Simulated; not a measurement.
Values are calculated unless marked as measured or tabulated.
Db0.4+, configuration [Ar] 3d(3/2: 4, 5/2: 5.6) 4s2 4p6 4d10 4f14 5s2 5p6 5d10 5f14 6s2 6p6 6d3 7s2 (fractional occupations, a model configuration). Level of theory: Dirac Kohn-Sham, LDA (Slater exchange, Perdew-Wang correlation), spin-unpolarised, spherical densities, point nucleus; open shells fill j = l - 1/2 first (a radial shooting solver on a logarithmic mesh with Libxc functionals).

Unscreened Slater integrals over Kohn-Sham orbitals (hartree). Large and small components are both included. Empty in this configuration: 6d5/2.

\begin{tabular}{lr}
integral & value \\ \hline
F0(6d3/2,6d3/2) & 0.40001 \\
F2(6d3/2,6d3/2) & 0.20509 \\
F0(6d3/2,7s1/2) & 0.33430 \\
G2(6d3/2,7s1/2) & 0.12577 \\
F0(6d3/2,5f7/2) & 0.51234 \\
F2(6d3/2,5f7/2) & 0.14639 \\
G3(6d3/2,5f7/2) & 0.052301 \\
G5(6d3/2,5f7/2) & 0.040167 \\
F0(6d3/2,5f5/2) & 0.51396 \\
F2(6d3/2,5f5/2) & 0.14233 \\
G1(6d3/2,5f5/2) & 0.059969 \\
G3(6d3/2,5f5/2) & 0.048360 \\
F0(6d3/2,6d5/2) & 0.38243 \\
F2(6d3/2,6d5/2) & 0.19450 \\
G2(6d3/2,6d5/2) & 0.19364 \\
G4(6d3/2,6d5/2) & 0.12636 \\
F0(7s1/2,7s1/2) & 0.30056 \\
F0(7s1/2,5f7/2) & 0.38431 \\
G3(7s1/2,5f7/2) & 0.016863 \\
F0(7s1/2,5f5/2) & 0.38508 \\
G3(7s1/2,5f5/2) & 0.016040 \\
F0(7s1/2,6d5/2) & 0.32491 \\
G2(7s1/2,6d5/2) & 0.13537 \\
F0(5f7/2,5f7/2) & 1.0102 \\
F2(5f7/2,5f7/2) & 0.50552 \\
F4(5f7/2,5f7/2) & 0.33270 \\
F6(5f7/2,5f7/2) & 0.24545 \\
F0(5f7/2,5f5/2) & 1.0244 \\
F2(5f7/2,5f5/2) & 0.51273 \\
F4(5f7/2,5f5/2) & 0.33762 \\
G2(5f7/2,5f5/2) & 0.51156 \\
G4(5f7/2,5f5/2) & 0.33699 \\
G6(5f7/2,5f5/2) & 0.24872 \\
F0(5f7/2,6d5/2) & 0.47559 \\
F2(5f7/2,6d5/2) & 0.12466 \\
F4(5f7/2,6d5/2) & 0.059862 \\
G1(5f7/2,6d5/2) & 0.050595 \\
G3(5f7/2,6d5/2) & 0.040922 \\
G5(5f7/2,6d5/2) & 0.031664 \\
F0(5f5/2,5f5/2) & 1.0391 \\
F2(5f5/2,5f5/2) & 0.52075 \\
F4(5f5/2,5f5/2) & 0.34322 \\
F0(5f5/2,6d5/2) & 0.47689 \\
F2(5f5/2,6d5/2) & 0.12095 \\
F4(5f5/2,6d5/2) & 0.057122 \\
G1(5f5/2,6d5/2) & 0.045474 \\
G3(5f5/2,6d5/2) & 0.037689 \\
G5(5f5/2,6d5/2) & 0.029402 \\
F0(6d5/2,6d5/2) & 0.36701 \\
F2(6d5/2,6d5/2) & 0.18675 \\
F4(6d5/2,6d5/2) & 0.12154 \\
\end{tabular}

Cost: the calculation behind this took 0.22 s of wall time on one thread (processor not recorded).
